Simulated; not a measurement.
`FC(I)[SiH2]Cl`. Total charge 0; spin multiplicity 1. I: def2 effective core potential.

Cartesian coordinates in Å:
```
F -1.0236 -1.6398 -0.4506
C -0.6978 -0.5619 0.3296
I 0.1427 -1.2362 2.1912
Si 0.5572 0.5308 -0.5801
Cl 0.7767 2.2599 0.4886
H -1.6150 -0.0444 0.6155
H 1.8503 -0.1763 -0.6794
H 0.0095 0.8680 -1.9148
```

List the harmonic frequencies (cm⁻¹, unscaled) at PBE0-D4/def2-TZVP. (Best estimate.)

The calculation gave: 54, 92, 185, 247, 310, 466, 565, 622, 702, 766, 838, 941, 1049, 1123, 1309, 2248, 2278, 3112.

Is this a minimum?

Yes, all 18 modes are real.

Give the ideal-gas thermochemistry at 298.15 K and 1 bar (rigid rotor, harmonic oscillator; point group C1, symmetry number 1).

Zero-point energy 101.1 kJ/mol; H(298) − E = 121.6 kJ/mol; entropy 369.3 J/(mol·K), of which translation 176.4, rotation 124.6, vibration 68.3; G(298) − E = 11.5 kJ/mol. Modes under 100 cm⁻¹ are hindered rotations or soft bends, so the harmonic entropy is rough.

Rotational constants (cm⁻¹)?

0.08008, 0.02968, 0.02271.

Wall times of runs on this molecule (8 atoms): PBE0-D4/def2-TZVP relaxation, 36 s; PBE0-D4/def2-TZVP vibrational analysis, 2.5 min. They ran on 4 threads (processor not recorded). The program was a development build.
